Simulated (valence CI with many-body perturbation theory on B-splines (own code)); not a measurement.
**Which ion has this spectrum?**

A relativistic CI+MBPT calculation for an atom or ion with 34 electrons gives these levels (eV):

```
J  Parity       E     g
2    even    0.00  1.32
0    even   17.17      
2     odd  323.83  1.04
0     odd  329.92      
1     odd  331.84  1.07
3     odd  332.00  1.06
4     odd  543.91  1.24
2     odd  554.14  1.21
3     odd  572.59  1.22
1     odd  580.46  1.07
2    even  654.14  0.77
0    even  672.81      
3    even  879.99  1.06
4    even  882.13  1.03
```

The energies are calculated, and their last digits are not significant.

Question: Which is it?
A. Lv82+
B. Mc81+
C. Og84+
D. Ts83+

Answer: C. Og84+, ground level (4s^2 4p1/2^2 4p3/2^2) J=2.

Timing: the run behind this took 11 min of wall time on one thread of Intel Xeon at 2.3 GHz. The host was shared, so the time is rough.
